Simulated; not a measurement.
Isolated molecules relaxed with PBE0-D4/def2-TZVP; ΔE leaves out vibrations. CCSD(T)/CBS is the MP2 limit (def2-TZVPP, def2-QZVPP) plus CCSD(T) − MP2 in def2-TZVPP, frozen cores. For Br, Ge outer-core shells are correlated without core-valence functions, which leaves a few kJ/mol of doubt a bond. Scalar relativity is left out up to krypton. Each species was taken in one conformer, which may not be the lowest.

`[CH3][Zn][Br]` + `[CH3][GeH2][CH]=N` → `[CH3][Zn][CH]=N` + `[CH3][GeH2][Br]`  (redistribution)

`[CH3][Zn][Br]`:

Cartesian coordinates in Å:
```
C -0.305 0.514 -0.574
Zn 0.405 -0.683 0.762
Br 1.231 -2.078 2.319
H -0.449 1.510 -0.151
H -1.266 0.147 -0.938
H 0.383 0.590 -1.418
```

`[CH3][GeH2][CH]=N`:

```xyz
11

C    -1.375   -0.640   -0.139
Ge   -0.219    0.928   -0.051
C     1.643    0.311    0.177
N     2.021   -0.895    0.257
H    -1.104   -1.271   -0.987
H    -2.414   -0.330   -0.262
H    -1.300   -1.227    0.778
H    -0.319    1.766   -1.341
H    -0.599    1.833    1.138
H     2.433    1.068    0.242
H     1.232   -1.543    0.188
```

`[CH3][Zn][CH]=N`:

```xyz
9

C    -0.727    1.484    1.132
Zn    0.020    0.219   -0.134
C     0.767   -1.116   -1.374
N     0.893   -2.368   -1.171
H     0.037    2.184    1.480
H    -1.138    0.971    2.005
H    -1.532    2.064    0.673
H     1.129   -0.796   -2.362
H     0.551   -2.643   -0.249
```

`[CH3][GeH2][Br]`:

Z-matrix (Å, degrees):
```
C
Ge 1 1.941
H 1 1.090 2 109.8
H 1 1.090 2 109.8 3 120.0
H 1 1.092 2 109.8 3 -120.0
Br 2 2.320 1 107.7 3 -60.0
H 2 1.536 1 112.7 3 56.9
H 2 1.536 1 112.7 3 -176.8
```

```csv
species,CCSD/CBS(def2) energy (Eh)
`[CH3][Zn][Br]`,-4391.58882
`[CH3][GeH2][CH]=N`,-2211.06710
`[CH3][Zn][CH]=N`,-1912.11065
`[CH3][GeH2][Br]`,-4690.51163
```

Task: Work out ΔE.

Result: ΔE = (-1912.11065) + (-4690.51163) − (-4391.58882) − (-2211.06710) = 0.03364 Eh = +0.92 eV. CCSD(T)/CBS gives +0.89 eV.

Largest T1 diagnostic among the species: 0.015.

From PBE to PBE0 (25 % exact exchange), in def2-TZVPP and without D4, ΔE moves by +0.08 eV. In def2-TZVPP, CCSD(T) changes the Hartree–Fock value by −0.15 eV (the triples alone add −0.03 eV) and MP2 changes it by −0.18 eV.

Wall-clock times of runs on species here (6 to 11 atoms): PBE0-D4/def2-TZVPP single point (4 runs), 1.9 to 2.7 s each; PBE0-D4/def2-TZVP relaxation (4 runs), 9 to 23 s each; MP2/def2-QZVPP single point (2 runs), 16 to 23 s each; PBE0-D4/def2-TZVP vibrational analysis (2 runs), 59 to 85 s each; CCSD(T)/def2-TZVPP single point (2 runs), 80 s to 2.5 min each. They ran on 4 threads of Arm Neoverse V1 or Arm Neoverse V2. The hosts were shared, so the times are rough. The program was a development build.
